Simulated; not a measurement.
`O=CC[SiH2]O` + `OCF` → `O[SiH2]OCF` + `CC=O`  (ligand exchange at the Si–C bond)

Program: an electronic-structure code. Geometries: PBE0-D4/def2-TZVP. ΔE: electronic, gas phase. CCSD(T)/CBS is the MP2 limit (def2-TZVPP, def2-QZVPP) plus CCSD(T) − MP2 in def2-TZVPP, frozen cores. This one scheme is used for every species. Each species was taken in one conformer, which may not be the lowest.

| species | CCSD(T)/def2-TZVPP energy (Eh) |
| --- | --- |
| `O=CC[SiH2]O` | -519.03828 |
| `OCF` | -214.70447 |
| `O[SiH2]OCF` | -580.18799 |
| `CC=O` | -153.59046 |

Work out ΔE.

ΔE = (-580.18799) + (-153.59046) − (-519.03828) − (-214.70447) = -0.03570 Eh = -93.7 kJ/mol. CCSD(T)/CBS gives -93.3 kJ/mol.

Largest T1 diagnostic among the species: 0.014.

The D4 term adds +4.0 kJ/mol with B3LYP and +2.1 kJ/mol with PBE0; it sums over pairs of atoms, weighted by their polarisabilities, and B3LYP, whose exchange is more repulsive, gets the larger term. From PBE to PBE0 (25 % exact exchange), in def2-TZVPP and without D4, ΔE moves by −4.2 kJ/mol.

B3LYP here is the variant with VWN-RPA as its local correlation; programs differ in this.

Wall-clock times of runs on species here (6 to 11 atoms): PBE0-D4/def2-TZVPP single point (4 runs), 0.75 to 3.9 s each; CCSD(T)/def2-TZVPP single point (4 runs), 7.5 s to 3.5 min each. They ran on 2 to 4 threads of various Arm Neoverse processors (where recorded). Some hosts were shared with other jobs. The program was a development build.
